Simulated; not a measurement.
cyclo-(Cl2GeNMe)2 (C2H6Cl4Ge2N2). Total charge 0; singlet. Geometry PBE-D4/def2-SVP, basis def2-TZVP.

| run | HOMO (eV) | LUMO (eV) |
| --- | --- | --- |
| A | -9.79 | -0.03 |
| B | -6.09 | -2.95 |
| C | -6.40 | -2.76 |
| D | -7.49 | -2.02 |
| E | -10.26 | 0.25 |

LC-ωPBE has ω = 0.4 bohr⁻¹. Single mean-field runs in def2-TZVP are fitted with def2-universal-jkfit.

Task: The runs used LC-ωPBE, PBE, PBE0, r2SCAN, ωB97M-V. Estimate which is which.

Result: A ωB97M-V (range-separated); B PBE (0 % exact exchange); C r2SCAN (0 % exact exchange); D PBE0 (25 % exact exchange); E LC-ωPBE (range-separated). Exact exchange lowers occupied and raises empty levels; among semilocal functionals meta-GGAs tend to open the gap a little, and such runs are hard to tell apart. The gap grows from 3.14 eV (PBE) to 10.51 eV (LC-ωPBE).

Timing: 5 timed runs behind this (inputs of 16 atoms) took 2.4 to 7.5 s of wall time each (median 2.5 s), on one NVIDIA H100 GPU, with 2 threads of AMD EPYC 7R13. The hosts and some GPUs were shared with other jobs. The program was a development build.
